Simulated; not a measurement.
Reactions of B₂F₃H, SMILES `FBB(F)F`.

Calculated with an electronic-structure code (gas phase, PBE0-D4/def2-TZVP geometries, no zero-point term in ΔE). CBS: MP2 limit from def2 TZ/QZ plus the TZ coupled-cluster correction, frozen cores. This one scheme is used for every species. DFT in def2-TZVPP. B3LYP here is the variant with VWN-RPA as its local correlation; programs differ in this. def2 core potentials past Kr. For In, Se outer-core shells are correlated without core-valence functions, which leaves a few kJ/mol of doubt a bond. Scalar relativity is left out up to krypton. One conformer a species, not always the lowest.

```csv
reaction,CCSD(T)/CBS(def2) (kcal/mol)
`FBB(F)F` + `[AlH3]` → `F[B](F)[AlH2]` + `BF`,?
`FBB(F)F` + `C=C[O][InH2]` → `FB[O][InH2]` + `C=CB(F)F`,-68.1
`FBB(F)F` + `CNC` → `CN(C)B(F)F` + `BF`,-37.6
`FBB(F)F` + `C=N` → `C=NB(F)F` + `BF`,-22.5
`FBB(F)F` + `BCC1CO1` → `FB(F)C1CO1` + `BCBF`,-22.3
`FBB(F)F` + H₂Se → `FB(F)[SeH]` + `BF`,-20.5
`FBB(F)F` + `OBO` → `OBOBF` + `FBF`,?
```

Task: Fill in the missing values. (Estimate.)

Result: The calculation gave: `FBB(F)F` + `[AlH3]` → `F[B](F)[AlH2]` + `BF`: -1.5 kcal/mol; `FBB(F)F` + `OBO` → `OBOBF` + `FBF`: -38.8 kcal/mol.

Largest T1 diagnostic: 0.017, for `C=C[O][InH2]`.

Wall-clock times of runs on species here: PBE0-D4/def2-TZVP vibrational analysis (16 runs), 2.1 s to 3.2 min each. They ran on 2 to 4 threads of various AMD EPYC and Arm Neoverse processors (where recorded), plus one NVIDIA H100 GPU for one of the runs. Some shared hosts and GPUs; development build.
